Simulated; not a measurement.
Input:

Input:
```yaml
crystal:
  periodic: [false, false, false]
  atoms:
    - {symbol: C, position_ang: [-1.60290724, -0.85383308, -0.39475235]}
    - {symbol: C, position_ang: [-0.49790432, 0.02053633, 0.19955438]}
    - {symbol: C, position_ang: [-0.51059676, 1.43062084, -0.42244917]}
    - {symbol: C, position_ang: [0.82548031, -0.64202517, 0.04840273]}
    - {symbol: O, position_ang: [1.85358337, -0.04552093, 0.73675744]}
    - {symbol: H, position_ang: [-2.57832842, -0.38040495, -0.27186482]}
    - {symbol: H, position_ang: [-1.63475624, -1.83359224, 0.08399967]}
    - {symbol: H, position_ang: [-1.44220677, -1.00618714, -1.46556411]}
    - {symbol: H, position_ang: [-0.68394777, 0.13624891, 1.27452571]}
    - {symbol: H, position_ang: [-0.36855768, 1.37354274, -1.50469282]}
    - {symbol: H, position_ang: [0.28773657, 2.04449637, -0.00550230]}
    - {symbol: H, position_ang: [-1.46418607, 1.92879510, -0.23152550]}
    - {symbol: H, position_ang: [1.08620041, -1.15186339, -0.87602853]}
    - {symbol: H, position_ang: [2.68494703, -0.47866128, 0.51805944]}
basis:
  gaussian:
    orbitals: cc-pVTZ
hamiltonian:
  xc: pbe
magnetization: {spin_polarized: true, initial_magnetization: 1}
correlation: {method: rpa, electrons: outside_noble_gas}
```

Question: Which total energy does the run end on?

Answer: -233.08428 Eh (RPA@PBE/cc-pVTZ). The basis has 276 functions.
